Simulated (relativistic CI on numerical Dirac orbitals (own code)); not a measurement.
# Sensitivity of the levels of Db LXXVI to α and to the nuclear radius

Computed by Dirac-Coulomb-Breit CI, KLI orbitals optimised for each configuration, derivatives by finite differences, unscaled Slater integrals, QED left out (own radial code, finite nucleus).

Configuration list (outside the closed core [Ar] 3d10): 4s2, 4s 4p, 4p2, 4s 4d, 4s 4f, 4d2, 4p 4d, 4f2. Levels of other configurations are missing.

With x = (α/α₀)² − 1 an excitation energy changes as ω = ω₀ + qx; K = 2q/ω₀ is the relative enhancement. Terms are leading LS components, so labels can repeat. The field-shift factor is F = δν/δ⟨r²⟩ for the transition from the lowest level.

Lowest level 4s2 1S_0.

| Level | ω₀ (cm⁻¹) | q (cm⁻¹) | F (GHz/fm²) |
| --- | --- | --- | --- |
| 4s 4p 3P°_0 | 1391987 | 431100 | -46200 |
| 4s 4p 3P°_1 | 1505521 | 460700 | -46400 |
| 4p2 3P_0 | 3146411 | 942400 | -92800 |
| 4s 4p 3P°_2 | 6777564 | 8.995e+06 | -56500 |
| 4s 4p 1P°_1 | 7000697 | 8.971e+06 | -56300 |
| 4p2 3P_1 | 8433048 | 9.456e+06 | -103000 |
| 4p2 1D_2 | 8447283 | 9.438e+06 | -101000 |
| 4s 4d 3D_1 | 8997464 | 9.185e+06 | -56200 |
| 4s 4d 3D_2 | 9077549 | 9.211e+06 | -58000 |
| 4s 4d 3D_3 | 10015835 | 1.028e+07 | -56000 |
| 4s 4d 1D_2 | 10131363 | 1.028e+07 | -56700 |
| 4p 4d 3F°_2 | 10458067 | 9.645e+06 | -103000 |
| 4p 4d 3D°_1 | 10705174 | 9.663e+06 | -103000 |

At this charge energies of transitions that change n are usually good to better than 1 %, and those within a shell (Δn = 0) to a few per cent.

Which transition from the lowest level has the largest |K|?

4s 4p 3P°_2 at 6777564 cm⁻¹, K = 2.65.
